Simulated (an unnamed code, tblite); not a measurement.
Two members of one family (Same ligands, another metal), computed with the unnamed code in the gas phase; def2 core potentials for Au, no spin–orbit coupling. The two geometries come from different levels. Binding counts from free atoms in the multiplicity of their measured ground term, without zero-point energy. Singlets are spin-restricted. Names give formal oxidation states. A dash marks a value that wasn't run or was left out as unsound. The structures are stationary points that may keep the symmetry of their start.

First: Au(CO)(vinyl) (singlet, charge 0, B3LYP-D4/def2-SVP geometry).

```xyz
8

Au   -0.178    0.908    0.682
C    -1.011    2.568    1.399
O    -1.492    3.512    1.802
C     0.675   -0.787   -0.046
C     0.267   -1.470   -1.129
H     1.548   -1.186    0.490
H    -0.591   -1.163   -1.737
H     0.782   -2.382   -1.462
```

```tsv
level	HOMO (eV)	LUMO (eV)	gap (eV)	vertical IE (eV)	binding per atom (eV)
PBE-D4/def2-SVP	-6.13	-2.93	3.20	–	4.56
PBE-D4/def2-TZVP	-6.23	-3.01	3.23	9.21	4.53
r2SCAN-D4/def2-TZVPD	-6.41	-2.89	3.51	–	4.39
PBE0-D4/def2-SVP	-7.11	-2.07	5.05	–	4.39
PBE0-D4/def2-TZVP	-7.18	-2.11	5.07	9.18	4.37
```

Metal–donor distances: 2 × C 1.99 to 2.03 Å. The relaxed triplet lies at 2.16 eV (r2SCAN-D4/def2-TZVP) to 2.69 eV (RPA@PBE/def2-TZVP) from the singlet.

Second: Cu(CO)(vinyl) (singlet, charge 0, r2SCAN-D4/def2-SVP geometry).

Cartesian coordinates in Å:
```
Cu 0.8487 0.6995 0.1974
C 2.4476 1.4944 -0.0687
O 3.4560 1.9971 -0.2435
C -0.8304 -0.1362 0.4615
C -1.3300 -1.1168 -0.3186
H -1.4903 0.1602 1.2971
H -0.7895 -1.5157 -1.1877
H -2.3121 -1.5825 -0.1375
```

**Question.** Estimate how these quantities change from the first to the second (second minus first).

**Answer.** 
| level | Δ HOMO (eV) | Δ LUMO (eV) | Δ gap (eV) | Δ vertical IE (eV) | Δ binding per atom (eV) |
| --- | --- | --- | --- | --- | --- |
| PBE-D4/def2-SVP | 0.63 | -0.16 | -0.80 | – | 0.04 |
| PBE-D4/def2-TZVP | 0.50 | -0.23 | -0.73 | -0.43 | -0.03 |
| r2SCAN-D4/def2-TZVPD | 0.52 | -0.25 | -0.77 | – | -0.02 |
| PBE0-D4/def2-SVP | 0.57 | -0.16 | -0.74 | – | 0.00 |
| PBE0-D4/def2-TZVP | 0.44 | -0.21 | -0.64 | -0.46 | -0.06 |

Metal–donor distances: 2 × C 1.81 to 1.89 Å.

Timing: 43 timed runs behind this (inputs of 8 atoms) took up to 23 s of wall time each (median 3.2 s), on 1 to 4 threads of Arm Neoverse V1 or Arm Neoverse V2. Of these: PBE-D4/def2-SVP single point in the unnamed code (2 runs), 0.9 to 0.95 s each on 4 threads; PBE0-D4/def2-SVP single point in the unnamed code (2 runs), 1.1 s each on 4 threads; PBE0-D4/def2-TZVP single point in the unnamed code (5 runs), 2.3 to 10 s each on 4 threads; r2SCAN-D4/def2-TZVP single point in the unnamed code (3 runs), 3.2 to 17 s each on 4 threads; r2SCAN-D4/def2-SVP relaxation in the unnamed code, 19 s on 4 threads; B3LYP-D4/def2-SVP relaxation in the unnamed code, 23 s on 4 threads. This isn't a like-for-like benchmark. The hosts were shared, and the unnamed code was a development build.
